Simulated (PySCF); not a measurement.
Several molecules and their computed UV-vis stick spectra, shuffled. Method: PySCF, TDDFT PBE0/def2-SVPD, vertical, gas phase, core orbitals frozen in the response. Geometries: GFN2-xTB; one conformer of each isolated species. Triplets are in the Tamm–Dancoff approximation.

A. `C=CC1=CC1`
B. `C(/C#C)=C\C`
C. `O=C(O)CCC(F)F`

Lowest singlet levels (six at most, fewer where fewer were computed) with oscillator strengths:

1. 5.51 eV (f 0.000); 5.65 eV (f 0.363); 6.16 eV (f 0.000); 6.72 eV (f 0.002); 7.20 eV (f 0.007); 7.33 eV (f 0.000); T1 3.43 eV
2. 5.10 eV (f 0.358); 5.61 eV (f 0.001); 6.50 eV (f 0.008); 6.67 eV (f 0.003); 6.87 eV (f 0.022); 6.97 eV (f 0.114); T1 2.83 eV
3. 5.95 eV (f 0.000); 7.55 eV (f 0.054); 8.14 eV (f 0.008); 8.30 eV (f 0.007); 8.61 eV (f 0.003); 8.78 eV (f 0.131); T1 5.41 eV

**Question.** Which spectrum belongs to which structure?

**Answer.** 1 = B, 2 = A, 3 = C.
- A: S1 at 5.10 eV, HOMO→LUMO (95%); Löwdin shares by element: HOMO carbon 74% or more (atoms not listed hold the other 26%); LUMO carbon 84% or more (atoms not listed hold the other 16%); HOMO -6.60 and LUMO -1.15 eV; point group Cs.
- B: S1 at 5.51 eV, HOMO-1→LUMO (97%); Löwdin shares by element: HOMO carbon 86% or more; LUMO carbon 81% or more (atoms not listed hold the other 19%); HOMO -6.84 and LUMO -0.68 eV; point group Cs, 3 of its 6 listed states under f = 0.0005.
- C: S1 at 5.95 eV, HOMO→LUMO (96%); S1 has the pattern of n→π* at C=O; HOMO -8.57 and LUMO -0.30 eV.

Cost: 3 timed runs behind this (TDDFT PBE0/def2-SVPD; inputs of 11 to 14 atoms) needed 7.1 to 42 s of wall time each, on one thread of Arm Neoverse V2 or Intel Xeon 6975P-C (where recorded). Some hosts were shared with other jobs, which can slow a run.
